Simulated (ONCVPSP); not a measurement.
## Building the ONCV potential for La (PBEsol, fully relativistic).

ONCVPSP 4.0.1 was run on this input:

```
# ATOM AND REFERENCE CONFIGURATION
# atsym  z   nc   nv     iexc    psfile
  La 57.00    9    5  -116133      upf
#
#   n    l    f
    1    0    2.00
    2    0    2.00
    2    1    6.00
    3    0    2.00
    3    1    6.00
    3    2   10.00
    4    0    2.00
    4    1    6.00
    4    2   10.00
    5    0    2.00
    5    1    6.00
    5    2    1.00
    6    0    1.75
    6    1    0.25
#
# PSEUDOPOTENTIAL AND OPTIMIZATION
# lmax
    3
#
#   l,   rc,      ep,       ncon, nbas, qcut
    0    2.50    0.00    4    9    4.10
    1    2.40    0.00    4    8    4.50
    2    3.65    0.00    4    9    3.80
    3    3.50    0.17    4    7    3.10
#
# LOCAL POTENTIAL
# lloc, lpopt,  rc(5),   dvloc0
    4    5    1.70    0.00
#
# VANDERBILT-KLEINMAN-BYLANDER PROJECTORs
# l, nproj, debl
    0    2    1.00
    1    2    1.40
    2    1    0.40
    3    2    3.60
#
# MODEL CORE CHARGE
# icmod, fcfact, rcfact
    1    0.45    0.00
#
# LOG DERIVATIVE ANALYSIS
# epsh1, epsh2, depsh
   -3.00    5.00    0.02
#
# OUTPUT GRID
# rlmax, drl
    6.00    0.01
#
# TEST CONFIGURATIONS
# ncnf
    4
# nvcnf
#   n    l    f
    5
    5    0    2.00
    5    1    6.00
    5    2    1.00
    6    0    2.00
    6    1    0.00
#
    5
    5    0    2.00
    5    1    6.00
    5    2    1.00
    6    0    1.00
    6    1    0.00
#
    5
    5    0    2.00
    5    1    6.00
    5    2    1.00
    6    0    0.00
    6    1    0.00
#
    5
    5    0    2.00
    5    1    6.00
    5    2    0.00
    6    0    2.00
    6    1    0.00
#
```

Command:

```bash
oncvpspr.x < La.dat > La.out
```

Output (shortened: citation, most of the input echo, consistency checks and plot data are left out):

```
ONCVPSP  (Optimized Norm-Conservinng Vanderbilt PSeudopotential)
relativistic version 4.0.1

#   n    l    f        energy (Ha)
    1    0    2.00    -1.4222769D+03
    2    0    2.00    -2.2634087D+02
    2    1    6.00    -1.9831142D+02    -2.1348306D+02
    3    0    2.00    -4.8412898D+01
    3    1    6.00    -4.0035370D+01    -4.2991734D+01
    3    2   10.00    -2.9900910D+01    -3.0533635D+01
    4    0    2.00    -9.7786258D+00
    4    1    6.00    -7.1538221D+00    -7.7844331D+00
    4    2   10.00    -3.7749304D+00    -3.8843576D+00
    5    0    2.00    -1.4400705D+00
    5    1    6.00    -8.0482592D-01    -8.9778118D-01
    5    2    1.00    -1.1943619D-01    -1.2646653D-01
    6    0    1.75    -1.4205125D-01
    6    1    0.25    -5.2384540D-02    -5.9044866D-02

Reference configufation results
  iterations    22
  all-electron total energy (Ha)   -8.49420082D+03

Begin loop to  construct optimized pseudo wave functions
and semi-local pseudopoentials for all angular momenta

Calculating optimized projector #   1

 for l=   0

    Fraction of norm inside rc  0.952001
    Optimizing pswf for qcut=   4.10 a_B^-1,  ecut=   8.39 Ha
    Residual kinetic energy error=  5.46D-05 Ha

    Energy error per electron        Cutoff
         Ha          eV             Ha
         0.01000     0.27211        3.70
         0.00100     0.02721        6.34
         0.00010     0.00272        7.88
         0.00001     0.00027       32.30

Calculating optimized projector #   2

 for l=   0

    Fraction of norm inside rc  0.071696
    Optimizing pswf for qcut=   4.10 a_B^-1,  ecut=   8.39 Ha
    Residual kinetic energy error=  5.99D-05 Ha

    Energy error per electron        Cutoff
         Ha          eV             Ha
         0.01000     0.27211        1.89
         0.00100     0.02721        6.12
         0.00010     0.00272        7.98
         0.00001     0.00027       19.32

Calculating optimized projector #   1

 for l=   1

    Fraction of norm inside rc  0.830447
    Optimizing pswf for qcut=   4.50 a_B^-1,  ecut=  10.12 Ha
    Residual kinetic energy error=  6.11D-05 Ha

    Energy error per electron        Cutoff
         Ha          eV             Ha
         0.01000     0.27211        3.48
         0.00100     0.02721        6.16
         0.00010     0.00272        9.53
         0.00001     0.00027       31.86

Calculating optimized projector #   2

 for l=   1

    Fraction of norm inside rc  0.032625
    Optimizing pswf for qcut=   4.50 a_B^-1,  ecut=  10.12 Ha
    Residual kinetic energy error=  1.58D-05 Ha

    Energy error per electron        Cutoff
         Ha          eV             Ha
         0.01000     0.27211        2.39
         0.00100     0.02721        3.80
         0.00010     0.00272        8.01
         0.00001     0.00027       11.31

Calculating optimized projector #   1

 for l=   1

    Fraction of norm inside rc  0.863966
    Optimizing pswf for qcut=   4.50 a_B^-1,  ecut=  10.12 Ha
    Residual kinetic energy error=  4.33D-05 Ha

    Energy error per electron        Cutoff
         Ha          eV             Ha
         0.01000     0.27211        3.81
         0.00100     0.02721        5.24
         0.00010     0.00272        8.89
         0.00001     0.00027       29.75

Calculating optimized projector #   2

 for l=   1

    Fraction of norm inside rc  0.033259
    Optimizing pswf for qcut=   4.50 a_B^-1,  ecut=  10.12 Ha
    Residual kinetic energy error=  1.57D-05 Ha

    Energy error per electron        Cutoff
         Ha          eV             Ha
         0.01000     0.27211        2.72
         0.00100     0.02721        4.11
         0.00010     0.00272        6.38
         0.00001     0.00027       11.36

Calculating optimized projector #   1

 for l=   2

    Fraction of norm inside rc  0.742319
    Optimizing pswf for qcut=   3.80 a_B^-1,  ecut=   7.21 Ha
    Residual kinetic energy error=  2.38D-06 Ha

    Energy error per electron        Cutoff
         Ha          eV             Ha
         0.01000     0.27211        3.66
         0.00100     0.02721        4.88
         0.00010     0.00272        5.91
         0.00001     0.00027        7.06

Calculating optimized projector #   1

 for l=   2

    Fraction of norm inside rc  0.759198
    Optimizing pswf for qcut=   3.80 a_B^-1,  ecut=   7.21 Ha
    Residual kinetic energy error=  2.82D-06 Ha

    Energy error per electron        Cutoff
         Ha          eV             Ha
         0.01000     0.27211        3.74
         0.00100     0.02721        4.94
         0.00010     0.00272        5.98
         0.00001     0.00027        7.14

WARNING wellstate: localized bound state found for n= 4 l= 3
WARNING this state with energy -0.16728567
WARNING will be used for the first projector

   Wellstate for l =  3  n =  9 kap= -4
     eigenvalue =   3.4327
     asymptotic potential =   3.9327
     half-point radius =  6.0854

Calculating optimized projector #   1

 for l=   3

    Fraction of norm inside rc  0.988039
    Optimizing pswf for qcut=   3.10 a_B^-1,  ecut=   4.80 Ha
    Residual kinetic energy error=  1.44D-01 Ha

    Energy error per electron        Cutoff
         Ha          eV             Ha
         0.01000     0.27211       14.77
         0.00100     0.02721       17.43
         0.00010     0.00272       24.09
         0.00001     0.00027       40.22

Calculating optimized projector #   2

 for l=   3

    Fraction of norm inside rc  0.199998
    Optimizing pswf for qcut=   3.10 a_B^-1,  ecut=   4.80 Ha
    Residual kinetic energy error=  3.50D-01 Ha

    Energy error per electron        Cutoff
         Ha          eV             Ha
         0.01000     0.27211       12.86
         0.00100     0.02721       21.24
         0.00010     0.00272       24.16
         0.00001     0.00027       34.60

   Wellstate for l =  3  n =  4 kap=  3
     eigenvalue =   0.1700

   Wellstate for l =  3  n =  9 kap=  3
     eigenvalue =   3.4226

Calculating optimized projector #   1

 for l=   3

    Fraction of norm inside rc  0.989014
    Optimizing pswf for qcut=   3.10 a_B^-1,  ecut=   4.80 Ha
    Residual kinetic energy error=  1.46D-01 Ha

    Energy error per electron        Cutoff
         Ha          eV             Ha
         0.01000     0.27211       14.80
         0.00100     0.02721       17.44
         0.00010     0.00272       24.13
         0.00001     0.00027       40.22

Calculating optimized projector #   2

 for l=   3

    Fraction of norm inside rc  0.200175
    Optimizing pswf for qcut=   3.10 a_B^-1,  ecut=   4.80 Ha
    Residual kinetic energy error=  3.54D-01 Ha

    Energy error per electron        Cutoff
         Ha          eV             Ha
         0.01000     0.27211       12.95
         0.00100     0.02721       21.25
         0.00010     0.00272       24.16
         0.00001     0.00027       34.61

Construct Vanderbilt / Kleinmman-Bylander projectors

B matrix Hermiticity error, ll=  0  kap= -1
   1   2    8.6503D-05

  Orthonormal projector coefficients  5.6605E+00  9.4419E-01

B matrix Hermiticity error, ll=  1  kap= -2
   1   2    3.1290D-05

  Orthonormal projector coefficients  4.2820E+00  6.9164E-01

B matrix Hermiticity error, ll=  1  kap=  1
   1   2    3.7611D-05

  Orthonormal projector coefficients  4.0684E+00  6.6484E-01

B matrix Hermiticity error, ll=  3  kap= -4
   1   2    2.7708D-04

  Orthonormal projector coefficients  4.0751E+00 -2.3427E+00

B matrix Hermiticity error, ll=  3  kap=  3
   1   2    2.8045D-04

  Orthonormal projector coefficients  4.1668E+00 -2.3491E+00

 Orthonormal scalar projector coefficients, l =  1
  4.2084E+00  6.8379E-01  1.2367E-03  8.3213E-05

 Orthonormal spin-orbit projector coefficients, l =  1
  2.2226E-01 -8.8866E-02  2.8941E-02 -2.0722E-03

 Orthonormal scalar projector coefficients, l =  2
  1.9734E+00  2.1961E-04

 Orthonormal spin-orbit projector coefficients, l =  2
 -2.9171E-02  9.9046E-03

 Orthonormal scalar projector coefficients, l =  3
  4.1143E+00 -2.3454E+00  3.9358E-05 -6.1613E-06

 Orthonormal spin-orbit projector coefficients, l =  3
 -2.8799E-02  5.0232E-03 -1.6727E-03  1.0745E-03

Model core correction analysis
  based on d2Exc/dn_idn_j

d2excae - all-electron derivatives

   -2.047068D-02   -1.750971D-02   -7.037733D-03   -1.468437D-03
   -7.851734D-04
   -1.751140D-02   -1.700245D-02   -9.381719D-03   -2.050961D-03
   -7.520926D-04
   -7.075796D-03   -9.504464D-03   -1.130783D-02   -5.252518D-03
   -1.263950D-03
   -1.544124D-03   -2.327167D-03   -6.011974D-03   -5.107469D-03
   -1.407641D-03
   -8.299156D-04   -9.254878D-04   -1.954873D-03   -1.889962D-03
   -5.876397D-04

d2excps - pseudofunction derivatives with no core correction

   -3.552729D-02   -2.667986D-02   -9.706434D-03   -2.831970D-03
   -1.305958D-03
   -2.668252D-02   -2.521131D-02   -1.312946D-02   -2.967129D-03
   -1.139224D-03
   -9.753943D-03   -1.328255D-02   -1.570178D-02   -6.936133D-03
   -1.637337D-03
   -2.927052D-03   -3.312220D-03   -7.886413D-03   -6.759491D-03
   -1.868944D-03
   -1.361949D-03   -1.355895D-03   -2.501179D-03   -2.471858D-03
   -7.858535D-04

rms 2nd derivative error    4.650959E-03

Polynomial model core charge

d2excps - pseudofunction derivatives with core correction

   -2.142112D-02   -2.020919D-02   -8.904126D-03   -1.446898D-03
   -8.244916D-04
   -2.021102D-02   -2.172672D-02   -1.272724D-02   -2.357762D-03
   -8.764450D-04
   -8.951469D-03   -1.288035D-02   -1.571935D-02   -6.855476D-03
   -1.599640D-03
   -1.541378D-03   -2.702829D-03   -7.805802D-03   -6.622614D-03
   -1.824288D-03
   -8.803906D-04   -1.093106D-03   -2.463526D-03   -2.427230D-03
   -7.669295D-04

rms 2nd derivative error    1.960425E-03

Pseudoatom total energy  -32.066182

Diagnostic tests using Vanderbilt-Kleinman-Bylander pseudopotentials
  relativistic with J = L +/- 1/2 projectors

   l  kap   rcore       rmatch      e in        delta e    norm test   slope test

   0  -1   2.5052707   2.5813362  -1.4400705   0.0000005   1.0000954   1.0000904
   0  -1   2.5052707   2.5813362  -0.1420513   0.0000010   1.0000213   1.0000179

   1  -2   2.4025299   2.4754759  -0.8048259  -0.0000016   1.0000715   1.0000799
   1   1   2.4025299   2.4754759  -0.8977812  -0.0000002   1.0000795   1.0000803
   1  -2   2.4025299   2.4754759  -0.0523845   0.0000005   1.0000241   1.0000220
   1   1   2.4025299   2.4754759  -0.0590449   0.0000015   1.0000341   1.0000321

   2  -3   3.6519721   3.7628538  -0.1194362  -0.0000003   0.9999991   1.0000040
   2   2   3.6519721   3.7628538  -0.1264665   0.0000000   1.0000004   0.9999981

   3  -4   3.5022051   3.6085397  -0.1672857  -0.0000000   0.9991920   0.9991963
   3   3   3.5022051   3.6085397  -0.1774402   0.0000000   0.9991641   0.9991631
run_diag_r: lschvkbbe ERROR   2   3  -4  60  3.43271432E+00  3.82598575E+00
   3  -4   3.5022051   3.6085397   3.4327143   0.3932714   0.6392221   4.3469902
run_diag_r: lschvkbbe ERROR   2   3   3  60  3.43105711E+00  3.82416282E+00
   3   3   3.5022051   3.6085397   3.4310571   0.3931057   0.6310156   4.1151576

Diagnostic tests using Vanderbilt-Kleinman-Bylander pseudopotentials
  relativistic with scalar and spin-orbit non-local projectors

   l  kap   rcore       rmatch      e in        delta e    norm test   slope test

   0  -1   2.5052707   2.5813362  -1.4400705   0.0000005   1.0000954   1.0000904
   0  -1   2.5052707   2.5813362  -0.1420513   0.0000010   1.0000213   1.0000179

   1  -2   2.4025299   2.4754759  -0.8048259  -0.0000446   1.0000673   1.0000247
   1   1   2.4025299   2.4754759  -0.8977812  -0.0000405   1.0000715   1.0000324
   1  -2   2.4025299   2.4754759  -0.0523845   0.0000001   0.9999890   1.0000183
   1   1   2.4025299   2.4754759  -0.0590449   0.0000013   1.0000262   1.0000310

   2  -3   3.6519721   3.7628538  -0.1194362  -0.0000471   1.0001097   0.9997680
   2   2   3.6519721   3.7628538  -0.1264665  -0.0000492   1.0001196   0.9997828

   3  -4   3.5022051   3.6085397  -0.1672857   0.0000026   0.9991892   0.9991985
   3   3   3.5022051   3.6085397  -0.1774402   0.0000027   0.9991614   0.9991656
run_diag_r: lschvkbbe ERROR   2   3  -4  60  3.43271432E+00  3.82598575E+00
   3  -4   3.5022051   3.6085397   3.4327143   0.3932714   0.6392406   4.3488817
run_diag_r: lschvkbbe ERROR   2   3   3  60  3.43105711E+00  3.82416282E+00
   3   3   3.5022051   3.6085397   3.4310571   0.3931057   0.6310334   4.1168646

Ghost test for J = L + 1/2

 Testing for bound ghosts
   n   l    E NL Schr. Eq   E Basis Diag.   E Cutoff

   1   0       -1.440070       -1.440070     55.93
   2   0       -0.142050       -0.124710     55.93

   2   1       -0.804828       -0.804819     52.63
   3   1       -0.052384        0.012990     52.63

   3   2       -0.119437       -0.119296     25.85

       3                       -0.167153     24.29  WARNING - GHOST(-)

 Testing for highly-localized positive-energy ghosts
       l    <radius>/rc     E Basis Diag.   E Cutoff

       0        0.489384        1.559884     55.93  WARNING - GHOST(+)

Ghost test for J = L - 1/2

 Testing for bound ghosts
   n   l    E NL Schr. Eq   E Basis Diag.   E Cutoff

   1   0       -1.440070       -1.440070     55.93
   2   0       -0.142050       -0.124710     55.93

   2   1       -0.897781       -0.897778     52.63
   3   1       -0.059043       -0.002057     52.63

   3   2       -0.126467       -0.126354     25.85

       3                       -0.177306     24.29  WARNING - GHOST(-)

 Testing for highly-localized positive-energy ghosts
       l    <radius>/rc     E Basis Diag.   E Cutoff

       0        0.489384        1.559884     55.93  WARNING - GHOST(+)

Test configuration 0

   n   l kap    f        eae           eps        diff
   1   0  -1  2.0000-1422.27685439
   2   0  -1  2.0000 -226.34086821
   2   1  -2  4.0000 -198.31141803
   2   1   1  2.0000 -213.48305996
   3   0  -1  2.0000  -48.41289760
   3   1  -2  4.0000  -40.03536970
   3   1   1  2.0000  -42.99173357
   3   2  -3  6.0000  -29.90091008
   3   2   2  4.0000  -30.53363479
   4   0  -1  2.0000   -9.77862585
   4   1  -2  4.0000   -7.15382209
   4   1   1  2.0000   -7.78443307
   4   2  -3  6.0000   -3.77493037
   4   2   2  4.0000   -3.88435762
   5   0  -1  2.0000   -1.44007047   -1.44006993    5.31E-07
   5   1  -2  4.0000   -0.80482592   -0.80482754   -1.62E-06
   5   1   1  2.0000   -0.89778118   -0.89778141   -2.26E-07
   5   2  -3  0.6000   -0.11943619   -0.11943651   -3.16E-07
   5   2   2  0.4000   -0.12646653   -0.12646650    2.74E-08
   6   0  -1  1.7500   -0.14205125   -0.14205024    1.01E-06
   6   1  -2  0.1667   -0.05238454   -0.05238400    5.38E-07
   6   1   1  0.0833   -0.05904487   -0.05904338    1.49E-06

    Total energies and differences
      AE_ref= -8.49420082E+03  AE_tst= -8.49420082E+03  dif=  0.00E+00
      PS_ref= -3.20661824E+01  PS_tst= -3.20661824E+01  dif= -2.06E-13
      PSP excitation error=  2.06E-13

Test configuration 1

   n   l kap    f        eae           eps        diff
   1   0  -1  2.0000-1422.26621163
   2   0  -1  2.0000 -226.33029217
   2   1  -2  4.0000 -198.30084944
   2   1   1  2.0000 -213.47249131
   3   0  -1  2.0000  -48.40228604
   3   1  -2  4.0000  -40.02475966
   3   1   1  2.0000  -42.98112385
   3   2  -3  6.0000  -29.89030434
   3   2   2  4.0000  -30.52302952
   4   0  -1  2.0000   -9.76803048
   4   1  -2  4.0000   -7.14323780
   4   1   1  2.0000   -7.77384376
   4   2  -3  6.0000   -3.76436639
   4   2   2  4.0000   -3.87379163
   5   0  -1  2.0000   -1.42959292   -1.42942357    1.69E-04
   5   1  -2  4.0000   -0.79453961   -0.79451141    2.82E-05
   5   1   1  2.0000   -0.88742560   -0.88737520    5.04E-05
   5   2  -3  0.6000   -0.11121530   -0.11124310   -2.78E-05
   5   2   2  0.4000   -0.11813552   -0.11816342   -2.79E-05
   6   0  -1  2.0000   -0.13615162   -0.13614010    1.15E-05
   6   1  -2  0.0000   -0.04726054   -0.04726054    0.00E+00
   6   1   1  0.0000   -0.05382579   -0.05382579    0.00E+00

    Total energies and differences
      AE_ref= -8.49420082E+03  AE_tst= -8.49422258E+03  dif= -2.18E-02
      PS_ref= -3.20661824E+01  PS_tst= -3.20879462E+01  dif= -2.18E-02
      PSP excitation error= -1.49E-06

Test configuration 2

   n   l kap    f        eae           eps        diff
   1   0  -1  2.0000-1422.48321157
   2   0  -1  2.0000 -226.54642712
   2   1  -2  4.0000 -198.51700991
   2   1   1  2.0000 -213.68868315
   3   0  -1  2.0000  -48.61841977
   3   1  -2  4.0000  -40.24089057
   3   1   1  2.0000  -43.19726211
   3   2  -3  6.0000  -30.10640226
   3   2   2  4.0000  -30.73912759
   4   0  -1  2.0000   -9.98387738
   4   1  -2  4.0000   -7.35900679
   4   1   1  2.0000   -7.98965164
   4   2  -3  6.0000   -3.97997237
   4   2   2  4.0000   -4.08941497
   5   0  -1  2.0000   -1.64403459   -1.64486900   -8.34E-04
   5   1  -2  4.0000   -1.00814863   -1.00839140   -2.43E-04
   5   1   1  2.0000   -1.10134823   -1.10167980   -3.32E-04
   5   2  -3  0.6000   -0.31013643   -0.31007301    6.34E-05
   5   2   2  0.4000   -0.31803916   -0.31797923    5.99E-05
   6   0  -1  1.0000   -0.30761254   -0.30768804   -7.55E-05
   6   1  -2  0.0000   -0.19471946   -0.19471946    0.00E+00
   6   1   1  0.0000   -0.20513870   -0.20513870    0.00E+00

    Total energies and differences
      AE_ref= -8.49420082E+03  AE_tst= -8.49400211E+03  dif=  1.99E-01
      PS_ref= -3.20661824E+01  PS_tst= -3.18674520E+01  dif=  1.99E-01
      PSP excitation error= -2.09E-05

Test configuration 3

   n   l kap    f        eae           eps        diff
   1   0  -1  2.0000-1422.73720731
   2   0  -1  2.0000 -226.79920577
   2   1  -2  4.0000 -198.76981670
   2   1   1  2.0000 -213.94153315
   3   0  -1  2.0000  -48.87109054
   3   1  -2  4.0000  -40.49355379
   3   1   1  2.0000  -43.44994406
   3   2  -3  6.0000  -30.35904151
   3   2   2  4.0000  -30.99176961
   4   0  -1  2.0000  -10.23585584
   4   1  -2  4.0000   -7.61082923
   4   1   1  2.0000   -8.24155400
   4   2  -3  6.0000   -4.23149716
   4   2   2  4.0000   -4.34097328
   5   0  -1  2.0000   -1.89266852   -1.89522915   -2.56E-03
   5   1  -2  4.0000   -1.25421912   -1.25501146   -7.92E-04
   5   1   1  2.0000   -1.34829428   -1.34934805   -1.05E-03
   5   2  -3  0.6000   -0.53485695   -0.53467153    1.85E-04
   5   2   2  0.4000   -0.54393189   -0.54374222    1.90E-04
   6   0  -1  0.0000   -0.49178772   -0.49178772    0.00E+00
   6   1  -2  0.0000   -0.35512027   -0.35512027    0.00E+00
   6   1   1  0.0000   -0.36946653   -0.36946653    0.00E+00

    Total energies and differences
      AE_ref= -8.49420082E+03  AE_tst= -8.49360351E+03  dif=  5.97E-01
      PS_ref= -3.20661824E+01  PS_tst= -3.14686287E+01  dif=  5.98E-01
      PSP excitation error= -2.46E-04

Test configuration 4

   n   l kap    f        eae           eps        diff
   1   0  -1  2.0000-1422.56787884
   2   0  -1  2.0000 -226.63580635
   2   1  -2  4.0000 -198.60618868
   2   1   1  2.0000 -213.77768628
   3   0  -1  2.0000  -48.70658312
   3   1  -2  4.0000  -40.32903363
   3   1   1  2.0000  -43.28545759
   3   2  -3  6.0000  -30.19496996
   3   2   2  4.0000  -30.82772330
   4   0  -1  2.0000  -10.07040872
   4   1  -2  4.0000   -7.44544643
   4   1   1  2.0000   -8.07616102
   4   2  -3  6.0000   -4.06646924
   4   2   2  4.0000   -4.17592639
   5   0  -1  2.0000   -1.72388126   -1.72013912    3.74E-03
   5   1  -2  4.0000   -1.08079972   -1.07917062    1.63E-03
   5   1   1  2.0000   -1.17616512   -1.17413797    2.03E-03
   5   2  -3  0.0000   -0.36210761   -0.36210761    0.00E+00
   5   2   2  0.0000   -0.37084598   -0.37084598    0.00E+00
   6   0  -1  2.0000   -0.34139078   -0.34109134    2.99E-04
   6   1  -2  0.0000   -0.21952945   -0.21952945    0.00E+00
   6   1   1  0.0000   -0.23142967   -0.23142967    0.00E+00

    Total energies and differences
      AE_ref= -8.49420082E+03  AE_tst= -8.49398744E+03  dif=  2.13E-01
      PS_ref= -3.20661824E+01  PS_tst= -3.18530277E+01  dif=  2.13E-01
      PSP excitation error=  2.20E-04
```

The run took about 11 s on one core of a shared server CPU.
